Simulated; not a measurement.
Results of a calculation; reference values are marked as such.
The table gives one normalised radial function P(r) = r R(r) (large component) of Ts in [Rn] 5f14 6d10 7s2 7p5 (r in bohr). Code: a radial shooting solver on a logarithmic mesh with Libxc functionals. Model: Dirac Kohn-Sham, LDA (Slater exchange, VWN5 correlation), spin-unpolarised, spherical densities, point nucleus; open shells are shared between the two j in proportion to 2j + 1.

r           P
0.001814   0.0114
0.002498   0.0196
0.00344    0.0329
0.004738   0.0542
0.006577   0.0873
0.009057   0.1326
0.01247    0.1883
0.01718    0.2410
0.02365    0.2596
0.03257    0.1965
0.04486    0.0170
0.06178   -0.2290
0.08508   -0.3468
0.1172    -0.1145
0.1613     0.3430
0.2222     0.4145
0.306     -0.2040
0.4214    -0.6687
0.5803    -0.0733
0.7991     0.9199
1.109      1.1336
1.528      0.6400
2.104      0.1930
2.897      0.0296
3.99       0.0020
5.495      0.0000
7.567      0.0000
10.42      0.0000

Which n and l does it have? It may be an empty orbital.

Answer. n = 6, l = 1: the number of nodes gives n - l - 1 = 4, the rise at small r points to l (this Dirac orbital starts as r^gamma with gamma = sqrt((l + 1)^2 - (Z/c)^2) = 1.81; the j = 3/2 orbital of l + 1 starts with the same power, but with a smaller coefficient, and then steepens), and the extent must fit the shell. The curve is that of 6p3/2; the two j differ most near the nucleus, where j = l - 1/2 has the larger amplitude, and in heavy atoms j = l - 1/2 is also the more compact. 6p3/2: eigenvalue -88.921 eV, 4 radial nodes at r = 0.0459, 0.127, 0.281, 0.593 bohr, <r> = 1.08 bohr, 90 % of the charge inside 1.53 bohr.

Run time: the run behind this took 0.3 s of wall time on one thread (processor not recorded).
